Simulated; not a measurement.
A set of 12 reactions (ligand exchange), with CCSD(T)/CBS values in kJ/mol:

| reaction | ΔE |
| --- | --- |
| `[CH3][In]([OH])[GaH2]` + HCl → `[CH3][In]([OH])[Cl]` + `[GaH3]` | -56.9 |
| `O[SiH2][SiH2]P` + `N[SiH](O)F` → `O[SiH2]N[SiH](O)F` + `[SiH3]P` | -77.5 |
| `B[SiH]1CC1=C` + `CNCF` → `BN(C)CF` + `C=C1C[SiH2]1` | -148.4 |
| `FC[SiH2][SiH3]` + `O[SiH3]` → `FC[SiH2]O[SiH3]` + SiH₄ | -111.7 |
| `CC([SiH3])=C=N` + `CS[SiH2]O` → `CS[SiH2]O[SiH3]` + `CC=C=N` | -85.4 |
| `CC[SiH](O)[SiH3]` + `[CH3][Al]([OH])[SiH3]` → `[CH3][Al]([SiH3])[O][SiH3]` + `CC[SiH2]O` | -113.3 |
| `[F][In]([Cl])[SeH]` + `O=C/C=C\O` → `[F][In-]1([Cl])[O]C=CC=[O+]1` + H₂Se | -25.4 |
| `[CH3][GeH2][CH]=O` + `C#CO` → `C#C[O][GeH2][CH3]` + `C=O` | -71.8 |
| `[SiH3]/C=C/I` + `[NH2][SbH][OH]` → `[OH][SbH][NH][SiH3]` + `C=CI` | -56.8 |
| `[CH3][AlH][C](=N)[SeH]` + `NBO` → `[CH3][AlH][O]BN` + `N=C[SeH]` | -129.9 |
| `[SiH3][Te]CCl` + `CC[Si]O` → `CC[Si]O[SiH3]` + `ClC[TeH]` | -33.4 |
| `C=C=C[SiH2][SiH3]` + `OBO` → `OBO[SiH2][SiH3]` + `C=C=C` | -68.7 |

Isolated molecules relaxed with PBE0-D4/def2-TZVP; ΔE leaves out vibrations. CCSD(T)/CBS is the MP2 limit (def2-TZVPP, def2-QZVPP) plus CCSD(T) − MP2 in def2-TZVPP, frozen cores. This one scheme is used for every species. Double bonds are as drawn, so ΔE can hold a change between cis and trans. Functionals use def2-TZVPP. B3LYP here is the variant with VWN-RPA as its local correlation; programs differ in this. Elements past krypton have def2 core potentials. For Ga, Ge, I, In, Sb, Se, Te outer-core shells are correlated without core-valence functions, which leaves a few kJ/mol of doubt a bond. Scalar relativity is left out up to krypton. Each species was taken in one conformer, which may not be the lowest.

Q: Give the mean, mean absolute and largest difference (level minus CCSD(T)/CBS, kJ/mol) for: r2SCAN-D4, ωB97X-V, ωB97M-V, r2SCAN, PBE0, B3LYP, HF/def2-TZVPP, CCSD/def2-TZVPP, CCSD(T)/def2-TZVPP, HF/def2-QZVPP, MP2/def2-QZVPP, HF/CBS(def2), MP2/CBS(def2), CCSD/CBS(def2). (Estimate.)

A: the program gave:
```json
{"level": "r2SCAN-D4", "mean": "4.9", "mean absolute": "5.7", "largest": "11.8"}
{"level": "ωB97X-V", "mean": "-0.8", "mean absolute": "2.5", "largest": "-9.9"}
{"level": "ωB97M-V", "mean": "-1.2", "mean absolute": "3.1", "largest": "7.4"}
{"level": "r2SCAN", "mean": "5.2", "mean absolute": "6.1", "largest": "13.7"}
{"level": "PBE0", "mean": "11.3", "mean absolute": "11.3", "largest": "25.1"}
{"level": "B3LYP", "mean": "1.3", "mean absolute": "4.5", "largest": "20.1"}
{"level": "HF/def2-TZVPP", "mean": "-19.6", "mean absolute": "19.6", "largest": "-32.2"}
{"level": "CCSD/def2-TZVPP", "mean": "-3.8", "mean absolute": "3.8", "largest": "-9.2"}
{"level": "CCSD(T)/def2-TZVPP", "mean": "-1.1", "mean absolute": "1.3", "largest": "-5.1"}
{"level": "HF/def2-QZVPP", "mean": "-21.1", "mean absolute": "21.1", "largest": "-34.8"}
{"level": "MP2/def2-QZVPP", "mean": "-2.1", "mean absolute": "4.9", "largest": "-8.3"}
{"level": "HF/CBS(def2)", "mean": "-21.3", "mean absolute": "21.3", "largest": "-35.2"}
{"level": "MP2/CBS(def2)", "mean": "-1.1", "mean absolute": "4.6", "largest": "7.7"}
{"level": "CCSD/CBS(def2)", "mean": "-2.8", "mean absolute": "2.8", "largest": "-5.8"}
```

The largest T1 diagnostic in the set is 0.018, for `O=C/C=C\O` (customary mark 0.02).

CCSD(T)/CBS is a level of theory with its own doubt, and the functionals carry their triple-zeta basis error, so these figures describe this set and don't rank the functionals.

Wall times of runs on species here (2 to 15 atoms): PBE0-D4/def2-TZVPP single point (48 runs), 0.2 to 14 s each on 2 to 4 threads, plus one NVIDIA H100 GPU for 3 of the runs; B97M-V/def2-TZVPP single point (32 runs), 0.7 to 14 s each on 2 to 4 threads, plus one NVIDIA H100 GPU for one of the runs; wB97M-V/def2-TZVPP single point (48 runs), 0.8 to 19 s each on 2 to 4 threads, plus one NVIDIA H100 GPU for 3 of the runs; CCSD(T)/def2-QZVPP single point (11 runs), 0.95 s to 1.9 min each on 2 to 4 threads, plus one NVIDIA H100 GPU for 4 of the runs; PBE0-D4/def2-TZVP relaxation (48 runs), 0.65 s to 3.7 min each on 2 to 4 threads, plus one NVIDIA H100 GPU for 4 of the runs; PBE0-D4/def2-TZVP vibrational analysis (32 runs), 1.5 s to 3 min each on 2 to 4 threads, plus one NVIDIA H100 GPU for 2 of the runs. They ran on various AMD EPYC, Arm Neoverse and Intel Xeon processors (where recorded). Some hosts and some GPUs were shared, so the times are rough. The program was a development build.
